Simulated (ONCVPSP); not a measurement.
# Building the ONCV potential for ytterbium (Yb) (PBE, scalar-relativistic).

| Item | Value |
| --- | --- |
| Element | Yb |
| Generator | ONCVPSP 4.0.1 |
| Type | optimised norm-conserving Vanderbilt (ONCV) |
| Functional | PBE |
| Relativity | scalar-relativistic |
| Frozen core | [Xe] |
| Valence charge | 16 |
| Reference configuration | 4f14 6s2 |
| Partial waves | 6s: rc 2.85 bohr, ncon 3, nbas 7, qcut 2.4 1/bohr, 2 projectors, debl 1.1 Ha; p scattering state at 0.39 Ha: rc 2.70 bohr, ncon 3, nbas 7, qcut 3.5 1/bohr, 2 projectors, debl 2.4 Ha; d scattering state at 0.11 Ha: rc 2.80 bohr, ncon 4, nbas 7, qcut 3.1 1/bohr, 2 projectors, debl 3.1 Ha; 4f: rc 0.95 bohr, ncon 3, nbas 7, qcut 19 1/bohr, 2 projectors, debl 0.9 Ha |
| Local potential | polynomial inside 0.80 bohr (lpopt 5, dvloc0 6 Ha) |
| Core correction | polynomial model core, fcfact 0.5 |

All-electron outer shells of the reference configuration (PBE, scalar-relativistic, ld1.x):

| shell | level (eV) | outermost node (bohr) | outermost maximum (bohr) |
| --- | --- | --- | --- |
| 6s | -3.92 | 1.47 | 3.28 |
| 4f | -3.01 | – | 0.49 |

(1) Is a potential produced?

Results:

(1) No. ONCVPSP 4.0.1 stopped with "sratom123: lschfb convergence ERROR n,l,iter= 4 3 2": the all-electron bound-state solver failed for one shell.

Timing: the ONCVPSP run behind this lasted 0.04 s of wall time on one thread (processor not recorded).
